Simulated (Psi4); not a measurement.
H₅InO₂S (SMILES S.[OH][InH][OH]), singlet, at a GFN2-xTB geometry (such geometries of metal compounds can be far from the true shape) (core potentials on In).

The Psi4 input:
```
memory 2 GB

molecule {
0 1
In    0.50656489    0.18499341   -0.28487438
H     1.84330100   -0.38932238   -1.11360221
O     0.60687099    0.79173294    1.58775708
H     1.28212955    1.41885052    1.83122819
O    -1.03746639    0.99409931   -1.20479709
H    -0.88104891    1.68506996   -1.84246621
S    -1.27467873   -1.53871526    0.63906286
H    -1.12808705   -0.78294906    1.72139227
H    -2.09835119   -0.66353997    0.07360684
}

set {
  basis def2-sv(p)
}

energy('pbe')
print_variables()
```

Problem. What does this run give for the number of basis functions, total energy, nuclear repulsion energy, dipole moment?

Solution. 
The number of basis functions is 82. The total energy is -741.1709 Eh, the nuclear repulsion energy is 274.7887 Eh and the dipole moment is 0.02 D.
